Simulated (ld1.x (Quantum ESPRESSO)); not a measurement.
**Configuration tests for lawrencium (Lr) (TM)**

- Element: Lr
- Generator: ld1.x (Quantum ESPRESSO) 7.5
- Type: norm-conserving Troullier–Martins (Kleinman–Bylander form)
- Functional: LDA (PZ)
- Relativity: non-relativistic
- Frozen core: [Xe] 4f14 5d10 5f14
- Valence charge: 11
- Reference configuration: 6s2 6p6 6d1 7s1 7p0 (charge +1)
- Partial waves: 6s (bound): rc 2.50 bohr; 6p (bound): rc 2.35 bohr; 6d (bound): rc 1.95 bohr
- Local potential: the d channel
- Core correction: a·sin(br)/r model core inside 0.80 bohr

Occupied shells without a wave of their own: 7s. They enter only through the test configuration that unscreens the potential, and ld1.x also counts them in the model core charge.

Energies are relative to the spin-unpolarised reference configuration 6s2 6p6 6d1 7s1 7p0; without spin polarisation the order of configurations can differ from experiment.

ld1.x takes every shell without a wave as core, so the model core holds the 7s electrons as well and exchange and correlation see them twice. This cancels in the reference configuration, but the file is broken for other ones, and its errors say nothing about a proper core correction.

| valence configuration | charge | ΔE all-electron (eV) | error AE − PS (meV) |
| --- | --- | --- | --- |
| 6s2 6p6 6d1 7s2 7p0 | 0 | -6.330 | -838 |
| 6s2 6p6 6d1 7s0 7p0 | +2 | 11.489 | +1076 |
| 6s2 6p6 6d0 7s0 7p0 | +3 | 31.903 | +1361 |
| 6s2 6p6 6d1.5 7s1.5 7p0 | 0 | -6.031 | -398 |
| 6s1 6p6 6d1 7s2 7p0 | +1 | 44.107 | -1858 |
| 6s2 6p6 6d0 7s2 7p1 | 0 | -3.621 | -1132 |
| 6s2 6p6 6d2 7s1 7p0 | 0 | -5.581 | -49 |

The potential misses its own reference levels by up to 1.0 eV.

Time and hardware: the run behind this needed 1.7 s (wall time) on one thread (processor not recorded).
